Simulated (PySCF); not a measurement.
Match the calculated data to a structure.

* NMR, other nuclei: isotropic shieldings of nuclei other than C and H, by class: 49 (1 N), 65 (1 N) ppm [GIAO PBE0/pcSseg-1]
* Rotational structure: rotational constants A, B, C: 2.497, 0.710, 0.639 GHz [GFN2-xTB]
* 13C NMR: chemical shifts (computed TMS as zero) by class: 139.5 (1 C), 131.7 (1 C), 130.9 (1 C), 54.2 (1 C), 37.9 (1 C), 36.5 (1 C), 24.5 (1 C), 15.3 (1 C) ppm [GIAO PBE0/pcSseg-1]
* 1H NMR: chemical shifts (computed TMS as zero) by class: 7.63 (1 H), 7.55 (1 H), 7.51 (1 H), 4.30 (2 H), 4.21 (3 H), 1.83 (2 H), 1.28 (3 H), 1.01 (2 H) ppm [GIAO PBE0/pcSseg-1]

Electronic properties: PySCF, gas phase, density fitting. Levels stand in brackets. One conformer (not necessarily the lowest) at the GFN2-xTB geometry, without solvent, vibrations or thermal averaging. NMR classes are plain means over equivalent atoms (diastereotopic ones count apart unless rotation or inversion swaps them), as if these changed places fast.

**Question.** Which candidate is it?
A. `CCCC[n+]1ccn(C)c1`
B. `C[n+]1cc[nH]c1C(C)(C)C`
C. `C=[N+](C)[C@@H]([C@@H](C)F)C(F)(F)F`

**Answer.** A. It is `CCCC[n+]1ccn(C)c1`. Numbering: `[CH3:1][CH2:2][CH2:3][CH2:4][n+:5]1[cH:6][cH:7][n:8]([CH3:9])[cH:10]1`. 8 carbons fall into 8 classes; from least to most shielded: aromatic CH next to a ring nitrogen [C10] (139.5 ppm), aromatic CH next to a ring nitrogen [C7] (131.7 ppm), aromatic CH next to a ring nitrogen [C6] (130.9 ppm), chain sp3 carbon bound to nitrogen [C4] (54.2 ppm), chain CH2 carbon [C3] (37.9 ppm), N-methyl carbon [C9] (36.5 ppm), chain CH2 carbon [C2] (24.5 ppm), methyl carbon [C1] (15.3 ppm). Hydrogen classes from least to most shielded: 1 H on an aromatic CH next to a ring nitrogen, C10 (7.63 ppm), 1 H on an aromatic CH next to a ring nitrogen, C7 (7.55 ppm), 1 H on an aromatic CH next to a ring nitrogen, C6 (7.51 ppm), 2 H on an sp3 carbon bound to nitrogen, C4 (4.30 ppm, a mean of values up to 0.7 ppm apart in this geometry), 3 H on an N-methyl carbon, C9 (4.21 ppm), 2 H on a chain CH2 carbon, C3 (1.83 ppm), 3 H on a methyl carbon, C1 (1.28 ppm, a mean of values up to 0.6 ppm apart in this geometry), 2 H on a chain CH2 carbon, C2 (1.01 ppm). The other shieldings belong to: 49 ppm, three-coordinate ring nitrogen [N5]; 65 ppm, ring nitrogen [N8]. The optimised geometry has point group C1 and is an asymmetric top.

The others, at the same levels:
- `C[n+]1cc[nH]c1C(C)(C)C` fails: it has 6 carbon classes against 8; its computed 13C shifts are 161.5 (1 C), 133.1 (1 C), 123.8 (1 C), 38.1 (1 C), 36.5 (1 C), 28.1 (3 C) ppm, 1H shifts are 9.34 (1 H), 7.38 (1 H), 7.33 (1 H), 4.24 (3 H), 1.69 (9 H) ppm and rotational constant A is 2.020 GHz (against 2.497 GHz).
- `C=[N+](C)[C@@H]([C@@H](C)F)C(F)(F)F` fails: it has 10 hydrogens where the 1H data count 15; its computed 13C shifts are 182.4 (1 C), 129.0 (1 C), 89.9 (1 C), 82.8 (1 C), 45.4 (1 C), 21.0 (1 C) ppm, 1H shifts are 8.20 (1 H), 8.00 (1 H), 5.26 (1 H), 4.28 (3 H), 4.26 (1 H), 2.10 (3 H) ppm and rotational constant A is 1.289 GHz (against 2.497 GHz).

Each candidate is one conformer, not necessarily the lowest. The conformers computed, where there is a choice (atom-mapped SMILES and torsion angles):
- `[CH3:1][CH2:2][CH2:3][CH2:4][n+:5]1[cH:6][cH:7][n:8]([CH3:9])[cH:10]1`: C1–C2–C3–C4 -175°, C2–C3–C4–N5 -66°, C3–C4–N5–C6 -77°
- `[CH3:1][n+:2]1[cH:3][cH:4][nH:5][c:6]1[C:7]([CH3:8])([CH3:9])[CH3:10]`: N5–C6–C7–C8 -107°
- `[CH2:1]=[N+:2]([CH3:3])[C@@H:4]([C@@H:5]([CH3:6])[F:7])[C:8]([F:9])([F:10])[F:11]`: C1–N2–C4–C5 94°, N2–C4–C5–C6 -168°, N2–C4–C8–F9 -78°

Time and hardware: 3 timed runs behind this (PBE0/pcSseg-1 NMR shielding; inputs of 21 to 25 atoms) needed 55 s to 2.4 min of wall time each, on one thread of Intel Xeon at 2.5 GHz (where recorded). Some hosts were shared with other jobs, which can slow a run.
